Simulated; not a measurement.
Species: No. Configuration: [Rn] 5f14 7s1 7p1 (not the ground configuration).

All-electron calculation, Dirac Kohn-Sham, PBEsol, spin-unpolarised, spherical densities, finite nucleus; open shells are shared between the two j in proportion to 2j + 1; Fermi nuclear charge, rms radius 5.9 fm (estimated from 0.836 A^(1/3) + 0.57 fm). Program: a radial shooting solver on a logarithmic mesh with Libxc functionals.

Energy parts (hartree):
| part | energy |
|---|---|
| total | -36751.0846 |
| kinetic | 47991.6848 |
| electron-nucleus | -97676.7249 |
| Hartree | 13508.6187 |
| exchange-correlation | -574.6633 |

Orbitals (lengths in bohr, moments of r in powers of bohr):
| orbital | occ. | eigenvalue (hartree) | <1/r> | <r> | <r^2> |
|---|---|---|---|---|---|
| 1s1/2 | 2 | -5491.218 | 149.4 | 0.01163 | 0.0001931 |
| 2s1/2 | 2 | -1068.260 | 38.78 | 0.04786 | 0.002791 |
| 2p1/2 | 2 | -1035.800 | 38.90 | 0.03805 | 0.001867 |
| 2p3/2 | 4 | -797.5649 | 25.71 | 0.04974 | 0.003020 |
| 3s1/2 | 2 | -278.1116 | 13.90 | 0.1254 | 0.01817 |
| 3p1/2 | 2 | -262.8013 | 13.85 | 0.1169 | 0.01609 |
| 3p3/2 | 4 | -206.4511 | 10.34 | 0.1378 | 0.02210 |
| 3d3/2 | 4 | -182.3536 | 10.24 | 0.1180 | 0.01636 |
| 3d5/2 | 6 | -171.6970 | 9.621 | 0.1240 | 0.01792 |
| 4s1/2 | 2 | -74.82078 | 5.963 | 0.2701 | 0.08256 |
| 4p1/2 | 2 | -67.61166 | 5.863 | 0.2666 | 0.08112 |
| 4p3/2 | 4 | -52.17603 | 4.661 | 0.3061 | 0.1065 |
| 4d3/2 | 4 | -40.81074 | 4.491 | 0.2992 | 0.1031 |
| 4d5/2 | 6 | -38.10301 | 4.271 | 0.3104 | 0.1107 |
| 4f5/2 | 6 | -23.12024 | 4.038 | 0.2921 | 0.09903 |
| 4f7/2 | 8 | -22.35907 | 3.956 | 0.2974 | 0.1025 |
| 5s1/2 | 2 | -17.31372 | 2.719 | 0.5462 | 0.3339 |
| 5p1/2 | 2 | -14.28627 | 2.609 | 0.5610 | 0.3539 |
| 5p3/2 | 4 | -10.21250 | 2.144 | 0.6438 | 0.4657 |
| 5d3/2 | 4 | -5.78686 | 1.924 | 0.7007 | 0.5581 |
| 5d5/2 | 6 | -5.18950 | 1.833 | 0.7289 | 0.6040 |
| 6s1/2 | 2 | -2.40088 | 1.120 | 1.210 | 1.638 |
| 6p1/2 | 2 | -1.49595 | 0.9919 | 1.348 | 2.050 |
| 6p3/2 | 4 | -0.88837 | 0.7832 | 1.648 | 3.080 |
| 5f5/2 | 6 | -0.32931 | 1.303 | 1.037 | 1.335 |
| 5f7/2 | 8 | -0.24348 | 1.254 | 1.083 | 1.478 |
| 7s1/2 | 1 | -0.19628 | 0.3451 | 3.640 | 15.10 |
| 7p1/2 | 0.333333 | -0.08144 | 0.2498 | 4.970 | 28.48 |
| 7p3/2 | 0.666667 | -0.05372 | 0.2019 | 6.087 | 42.52 |

The highest occupied level is 7p3/2 at -1.462 eV. Summed over all electrons, <r^2> = 105.2 bohr^2, which gives a Langevin (diamagnetic) susceptibility term of -83.3 x 10^-6 cm^3/mol. The density falls to 0.001 e/bohr^3 at r = 5.12 bohr.

Timing: the calculation behind this took 0.31 s on one thread (processor not recorded).
